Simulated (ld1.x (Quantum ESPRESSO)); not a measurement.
**PBE TM semilocal dataset for Po (Z = 84), scalar-relativistic all-electron reference.**

```
Element                 : polonium
Generator               : ld1.x (Quantum ESPRESSO) 7.5
Type                    : norm-conserving Troullier–Martins (semilocal form)
Functional              : PBE
Relativity              : scalar-relativistic
Frozen core             : [Xe] 4f14
Valence charge          : 16
Reference configuration : 5d10 6s2 6p4
Partial waves           : 6p (bound): rc 1.90 bohr; 5d (bound): rc 1.10 bohr; 6s (bound): rc 1.45 bohr
Local potential         : the s channel
Core correction         : Bessel-smoothed model core inside 0.95 bohr
```

- Cutoffs needed: 100 Ry and 180 Ry (the cutoffs (Ry, on a coarse ladder) from which the occupation-weighted sum of valence levels, in a spherical-Bessel basis at the reference potential, stays within 10 and 1 mRy of its value at 400 Ry)
- Ghost test: no extra level below or beside the all-electron valence levels (p, d, s tested); the semilocal form is local in each channel, so this says nothing of the separable form that plane-wave codes build from it (spherical-Bessel basis up to 400 Ry, 20 bohr box)
- Largest excitation error: -39 meV (all-electron minus pseudo) for 5d10 6s2 6p0, out of 7 test configurations

Timing: the calculation behind this needed 1.7 s (wall time) on one thread (processor not recorded).
